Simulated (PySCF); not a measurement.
PySCF input (HF/def2-TZVPD):

```python
from pyscf import gto, scf, dft

mol = gto.M(
    atom='''
    C     1.56741911    0.19226190   -0.24238186
    C     0.25541148    0.08046390    0.08999925
    C    -0.91196046    0.43794183    0.72246319
    C    -0.97167878   -0.65593163   -0.33290280
    H     2.04624097   -0.53299267   -0.89217095
    H     2.19702805    0.97552997    0.17314871
    H    -1.42213992    1.39605464    0.69285021
    H    -1.16542224   -1.69042698   -0.02450359
    H    -1.29085491   -0.47658087   -1.37239106
    ''',
    basis='def2-tzvpd',
    charge=-1,
    spin=0,
    verbose=4,
)

mf = scf.RHF(mol).density_fit(auxbasis='def2-universal-jkfit')
mf.conv_tol = 1e-9
mf.max_cycle = 100
mf.max_memory = 1500
mf.kernel()
if not mf.converged:
    mf = mf.newton()
    mf.kernel(mf.make_rdm1())
mf.analyze()
```

Output:

```
PySCF version 2.14.0

[INPUT] verbose = 4
[INPUT] num. atoms = 9
[INPUT] num. electrons = 30
[INPUT] charge = -1
[INPUT] spin (= nelec alpha-beta = 2S) = 0
[INPUT] symmetry False subgroup None
[INPUT] Mole.unit = angstrom
[INPUT] Symbol           X                Y                Z      unit          X                Y                Z       unit  Magmom
[INPUT]  1 C      1.567419110000   0.192261900000  -0.242381860000 AA    2.961992840310   0.363322335189  -0.458035332963 Bohr   0.0
[INPUT]  2 C      0.255411480000   0.080463900000   0.089999250000 AA    0.482657746270   0.152054733914   0.170073933916 Bohr   0.0
[INPUT]  3 C     -0.911960460000   0.437941830000   0.722463190000 AA   -1.723355505832   0.827590117191   1.365257564180 Bohr   0.0
[INPUT]  4 C     -0.971678780000  -0.655931630000  -0.332902800000 AA   -1.836206775252  -1.239531137140  -0.629095118101 Bohr   0.0
[INPUT]  5 H      2.046240970000  -0.532992670000  -0.892170950000 AA    3.866835018164  -1.007210172701  -1.685958751793 Bohr   0.0
[INPUT]  6 H      2.197028050000   0.975529970000   0.173148710000 AA    4.151781302487   1.843484469605   0.327203640722 Bohr   0.0
[INPUT]  7 H     -1.422139920000   1.396054640000   0.692850210000 AA   -2.687454959611   2.638160924528   1.309297142247 Bohr   0.0
[INPUT]  8 H     -1.165422240000  -1.690426980000  -0.024503590000 AA   -2.202328853077  -3.194444025776  -0.046305074169 Bohr   0.0
[INPUT]  9 H     -1.290854910000  -0.476580870000  -1.372391060000 AA   -2.439362246450  -0.900607320507  -2.593443239202 Bohr   0.0

nuclear repulsion = 101.816147061133
number of shells = 77
number of NR pGTOs = 263
number of NR cGTOs = 193
basis = def2-tzvpd
ecp = {}

******** <class 'pyscf.df.df_jk.DFRHF'> ********
method = DFRHF
initial guess = minao
damping factor = 0
level_shift factor = 0
DIIS = <class 'pyscf.scf.diis.CDIIS'>
diis_start_cycle = 1
diis_space = 8
diis_damp = 0
SCF conv_tol = 1e-09
SCF conv_tol_grad = None
SCF max_cycles = 100
direct_scf = False
Set gradient conv threshold to 3.16228e-05
Initial guess from minao.
******** <class 'pyscf.df.df.DF'> ********
auxbasis = def2-universal-jkfit
init E= -155.180933454167
  HOMO = -0.144037067035534  LUMO = 0.0602462553609329  gap/eV = 5.55883
cycle= 1 E= -154.23595145008  delta_E= 0.945  |g|= 0.369  |ddm|= 3.34
  HOMO = -0.00412311139848853  LUMO = 0.210400022448967  gap/eV = 5.83747
cycle= 2 E= -154.283066573296  delta_E= -0.0471  |g|= 0.152  |ddm|=  3.3
  HOMO = -0.0576386830817199  LUMO = 0.211378802778657  gap/eV = 7.32034
cycle= 3 E= -154.289662089894  delta_E= -0.0066  |g|= 0.0616  |ddm|= 0.646
  HOMO = -0.0498716984143179  LUMO = 0.211103746601374  gap/eV = 7.10150
cycle= 4 E= -154.291066216642  delta_E= -0.0014  |g|= 0.0132  |ddm|= 0.753
  HOMO = -0.0490638744381826  LUMO = 0.211220917202263  gap/eV = 7.08271
cycle= 5 E= -154.291163153864  delta_E= -9.69e-05  |g|= 0.00522  |ddm|= 0.214
  HOMO = -0.049292229845129  LUMO = 0.21109343025991  gap/eV = 7.08545
cycle= 6 E= -154.291190886979  delta_E= -2.77e-05  |g|= 0.00202  |ddm|= 0.154
  HOMO = -0.049522905391548  LUMO = 0.211101369739166  gap/eV = 7.09195
cycle= 7 E= -154.291196525982  delta_E= -5.64e-06  |g|= 0.000728  |ddm|= 0.101
  HOMO = -0.0496009541447684  LUMO = 0.211090922584659  gap/eV = 7.09379
[...]
cycle= 12 E= -154.291197172119  delta_E= -1.67e-10  |g|= 3.7e-06  |ddm|= 0.000714
  HOMO = -0.0496151630853845  LUMO = 0.211083401205375  gap/eV = 7.09397
Extra cycle  E= -154.291197172132  delta_E= -1.25e-11  |g|= 1.96e-06  |ddm|= 0.000182
converged SCF energy = -154.291197172132
**** SCF Summaries ****
Total Energy =                        -154.291197172131859
Nuclear Repulsion Energy =             101.816147061132853
One-electron Energy =                 -414.873146457795428
Two-electron Energy =                  158.765802224530717
Two-electron Coulomb Energy =          181.417900404489956
DFT Exchange-Correlation Energy =      -22.652098179959239
HOMO-LUMO gap [eV] =                     7.093969267775648
**** MO energy ****
MO #1   energy= -11.042021663515   occ= 2
MO #2   energy= -11.0287510661876  occ= 2
MO #3   energy= -10.9947275915038  occ= 2
MO #4   energy= -10.9799282468329  occ= 2
MO #5   energy= -0.929837799074736 occ= 2
MO #6   energy= -0.74566000185094  occ= 2
MO #7   energy= -0.601243058590914 occ= 2
MO #8   energy= -0.490569482134841 occ= 2
MO #9   energy= -0.423972321721088 occ= 2
MO #10  energy= -0.389936316045572 occ= 2
MO #11  energy= -0.374730699358622 occ= 2
MO #12  energy= -0.237402369986089 occ= 2
MO #13  energy= -0.206991264316919 occ= 2
MO #14  energy= -0.175376146966574 occ= 2
MO #15  energy= -0.0496151630853845 occ= 2
MO #16  energy= 0.211083401205375  occ= 0
MO #17  energy= 0.227793183870266  occ= 0
MO #18  energy= 0.238994171179226  occ= 0
MO #19  energy= 0.264404806289163  occ= 0
MO #20  energy= 0.286557225282622  occ= 0
MO #21  energy= 0.291791936637174  occ= 0
MO #22  energy= 0.32258627176465   occ= 0
MO #23  energy= 0.333129579789383  occ= 0
MO #24  energy= 0.355570368426714  occ= 0
MO #25  energy= 0.363565940845449  occ= 0
MO #26  energy= 0.365566148516409  occ= 0
MO #27  energy= 0.374279145198983  occ= 0
MO #28  energy= 0.40083922187021   occ= 0
MO #29  energy= 0.413481787969787  occ= 0
MO #30  energy= 0.421461140066306  occ= 0
MO #31  energy= 0.436842980485677  occ= 0
MO #32  energy= 0.443077573674083  occ= 0
MO #33  energy= 0.465222739012817  occ= 0
MO #34  energy= 0.474128143009065  occ= 0
MO #35  energy= 0.479383962565037  occ= 0
MO #36  energy= 0.486959568195441  occ= 0
MO #37  energy= 0.493069474993577  occ= 0
MO #38  energy= 0.507020450711953  occ= 0
MO #39  energy= 0.51958693517498   occ= 0
MO #40  energy= 0.52534176105274   occ= 0
MO #41  energy= 0.54679131412776   occ= 0
MO #42  energy= 0.547921763688344  occ= 0
MO #43  energy= 0.554108835073605  occ= 0
MO #44  energy= 0.55937197464234   occ= 0
MO #45  energy= 0.581136334894674  occ= 0
MO #46  energy= 0.582193608517396  occ= 0
MO #47  energy= 0.596442516621035  occ= 0
MO #48  energy= 0.597072538650576  occ= 0
MO #49  energy= 0.618346665418791  occ= 0
MO #50  energy= 0.625504013292957  occ= 0
MO #51  energy= 0.635110335619714  occ= 0
MO #52  energy= 0.640468362022599  occ= 0
MO #53  energy= 0.64419359008526   occ= 0
MO #54  energy= 0.656947807786928  occ= 0
MO #55  energy= 0.665115478908521  occ= 0
MO #56  energy= 0.692340563506947  occ= 0
MO #57  energy= 0.695463653131237  occ= 0
MO #58  energy= 0.704348743471205  occ= 0
MO #59  energy= 0.724189066419807  occ= 0
MO #60  energy= 0.732082726882918  occ= 0
MO #61  energy= 0.748855864204341  occ= 0
MO #62  energy= 0.763129794530875  occ= 0
MO #63  energy= 0.782415614559899  occ= 0
MO #64  energy= 0.803694618816082  occ= 0
MO #65  energy= 0.811889231711668  occ= 0
MO #66  energy= 0.844813010293017  occ= 0
MO #67  energy= 0.867991217068044  occ= 0
MO #68  energy= 0.895852105490562  occ= 0
MO #69  energy= 0.921617253855674  occ= 0
MO #70  energy= 0.937105937512095  occ= 0
MO #71  energy= 0.946110275716797  occ= 0
MO #72  energy= 0.95691155000677   occ= 0
MO #73  energy= 0.960760838329454  occ= 0
MO #74  energy= 0.987550920624688  occ= 0
MO #75  energy= 1.00110682913299   occ= 0
MO #76  energy= 1.03228047508395   occ= 0
MO #77  energy= 1.04134334927993   occ= 0
MO #78  energy= 1.04970563047377   occ= 0
MO #79  energy= 1.06314540682119   occ= 0
MO #80  energy= 1.07493304782133   occ= 0
MO #81  energy= 1.08562925911547   occ= 0
MO #82  energy= 1.11780020457782   occ= 0
MO #83  energy= 1.13807782862127   occ= 0
MO #84  energy= 1.1875127609918    occ= 0
MO #85  energy= 1.22466960950375   occ= 0
MO #86  energy= 1.26370476844778   occ= 0
MO #87  energy= 1.30935484977912   occ= 0
MO #88  energy= 1.34600979816677   occ= 0
MO #89  energy= 1.3713426265548    occ= 0
MO #90  energy= 1.43154110415962   occ= 0
MO #91  energy= 1.45961208203133   occ= 0
MO #92  energy= 1.53092584170439   occ= 0
MO #93  energy= 1.54093926244281   occ= 0
MO #94  energy= 1.57958434091494   occ= 0
MO #95  energy= 1.60045001875655   occ= 0
MO #96  energy= 1.62669925531737   occ= 0
MO #97  energy= 1.63130113684776   occ= 0
MO #98  energy= 1.6742446497909    occ= 0
MO #99  energy= 1.71705508977654   occ= 0
MO #100 energy= 1.75708532270091   occ= 0
MO #101 energy= 1.78805224424681   occ= 0
MO #102 energy= 1.81467120893845   occ= 0
MO #103 energy= 1.93523383671828   occ= 0
MO #104 energy= 1.98145887062667   occ= 0
MO #105 energy= 2.05606198817175   occ= 0
MO #106 energy= 2.15084709241858   occ= 0
MO #107 energy= 2.17436371901342   occ= 0
[...]
```

It need not be the lowest isomer of its formula. Whether it binds its extra electron was not tested at this geometry.
